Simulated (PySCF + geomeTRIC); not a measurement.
A geometry relaxed with r2SCAN-D4/def2-TZVP (PySCF + geomeTRIC), charge 0, multiplicity 2:

```xyz
6

N      2.3623    -0.5142     0.0200
C      1.2557    -0.1783     0.0323
C     -1.1281    -0.4901    -0.1750
H     -2.2004    -0.3791    -0.2115
H     -0.2220     1.3420     0.2908
C     -0.0892     0.2812     0.0588
```

Question: Write the SMILES of this molecule.

Answer: `[H]/[C]=C/C#N`
